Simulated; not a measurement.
Consider the formal exchange of groups at a B–B bond: `BB[SiH2]O` + `[CH3][GeH2][CH3]` → `B[CH2][GeH2][CH3]` + `B[SiH2]O`.

Isolated molecules relaxed with PBE0-D4/def2-TZVP; ΔE leaves out vibrations. CBS: MP2 limit from def2 TZ/QZ plus the TZ coupled-cluster correction, frozen cores. DFT in def2-TZVPP. B3LYP here is the variant with VWN-RPA as its local correlation; programs differ in this. For Ge outer-core shells are correlated without core-valence functions, which leaves a few kJ/mol of doubt a bond. Scalar relativity is left out up to krypton. Each species was taken in one conformer, which may not be the lowest. Close contacts that the SMILES don't draw, and that count in the energies: H···B 1.34 Å in `BB[SiH2]O`.

`BB[SiH2]O`:

```xyz
10

B    -1.086   -0.773    0.444
B     0.048   -1.291   -0.322
Si    0.305    0.858   -0.228
O     1.501    1.057    0.885
H    -2.040   -0.329    0.970
H    -1.199   -1.209   -0.818
H     0.895   -1.771   -0.986
H    -0.780    1.859   -0.046
H     0.899    1.099   -1.564
H     1.456    0.500    1.664
```

`[CH3][GeH2][CH3]`:

Z-matrix (Å, degrees):
```
C
Ge 1 1.955
H 1 1.091 2 110.3
H 1 1.091 2 110.8 3 120.1
H 1 1.091 2 110.3 3 -119.8
C 2 1.955 1 110.6 3 59.9
H 2 1.544 1 109.6 3 -179.2
H 2 1.544 1 109.6 3 -61.0
H 6 1.091 2 110.3 1 59.9
H 6 1.091 2 110.3 1 -59.9
H 6 1.091 2 110.8 1 -180.0
```

`B[CH2][GeH2][CH3]`:

```xyz
13

B     0.050   -1.471   -1.414
C     0.595   -1.273   -0.007
Ge    0.462    0.730   -0.059
C    -0.874    1.315    1.234
H    -1.134   -1.513   -1.607
H     0.786   -1.493   -2.361
H    -0.035   -1.570    0.831
H     1.644   -1.505    0.173
H     0.052    1.198   -1.474
H     1.856    1.310    0.238
H    -0.579    1.018    2.241
H    -0.986    2.399    1.205
H    -1.836    0.857    1.000
```

`B[SiH2]O`:

Cartesian coordinates in Å:
```
B -0.491 -1.204 0.461
Si 0.097 0.685 0.139
O 1.200 0.912 -1.073
H -0.284 -2.108 -0.296
H -1.130 -1.455 1.442
H 0.728 1.273 1.350
H -1.166 1.448 -0.126
H 1.047 0.450 -1.898
```

| species | B3LYP-D4 energy (Eh) |
| --- | --- |
| `BB[SiH2]O` | -418.10860 |
| `[CH3][GeH2][CH3]` | -2158.13330 |
| `B[CH2][GeH2][CH3]` | -2183.58207 |
| `B[SiH2]O` | -392.66044 |

Work out ΔE.

ΔE = (-2183.58207) + (-392.66044) − (-418.10860) − (-2158.13330) = -0.00061 Eh = -1.6 kJ/mol. CCSD(T)/CBS gives +9.5 kJ/mol.

Largest T1 diagnostic among the species: 0.012.

In def2-TZVPP, CCSD(T) changes the Hartree–Fock value by +73.2 kJ/mol (the triples alone add +11.7 kJ/mol) and MP2 changes it by +82.0 kJ/mol. From PBE to PBE0 (25 % exact exchange), in def2-TZVPP and without D4, ΔE moves by −12.8 kJ/mol.

Wall times of runs on species here (8 to 13 atoms): PBE0-D4/def2-TZVPP single point (4 runs), 2 to 5.5 s each on 2 to 4 threads; B3LYP-D4/def2-TZVPP single point (4 runs), 2.4 to 9 s each on 2 to 4 threads; PBE0-D4/def2-TZVP relaxation (4 runs), 19 to 84 s each on 2 to 4 threads; CCSD(T)/def2-TZVPP single point (4 runs), 7.5 s to 3.1 min each on 2 to 4 threads, plus one NVIDIA H100 GPU for one of the runs; PBE0-D4/def2-TZVP vibrational analysis (3 runs), 49 s to 4.2 min each on 2 threads. The processor was Arm Neoverse V2 (where recorded). Some hosts and some GPUs were shared, so the times are rough. The program was a development build.
